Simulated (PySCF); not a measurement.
H₂Ge, charge +1, doublet, geometry from GFN2-xTB (a state made from the parent by changing its charge; the spin is typed, not shown lowest).

Here is a job for PySCF.
```python
from pyscf import gto, scf, solvent

mol = gto.Mole()
mol.atom = '''
    Ge    0.00650544    0.00018343    0.05191182
    H    -0.13454619   -1.39586408   -0.82185031
    H    -0.07362802    1.38999448   -0.83932795
'''
mol.basis = 'aug-cc-pvdz'
mol.charge = 1
mol.spin = 1
mol.verbose = 4
mol.build()

mf = scf.UHF(mol)
mf = mf.PCM()
mf.with_solvent.method = 'IEF-PCM'
mf.with_solvent.eps = 32.613
mf.kernel()
```

Task: What does this run give for the nuclear repulsion energy, Mulliken (on the basis functions themselves) charges in atom order, number of basis functions, <S^2>?

Result: 
```
Quantity                                                                                  Result
------------------------------------------------------------------  ----------------------------
nuclear repulsion energy                                                              20.6787 Eh
Mulliken (on the basis functions themselves) charges in atom order  Ge1 1.08, H2 -0.04, H3 -0.04
number of basis functions                                                                     54
<S^2>                                                                                      0.765
```

These values belong to the state on which the SCF converged, which isn't shown to be the lowest.
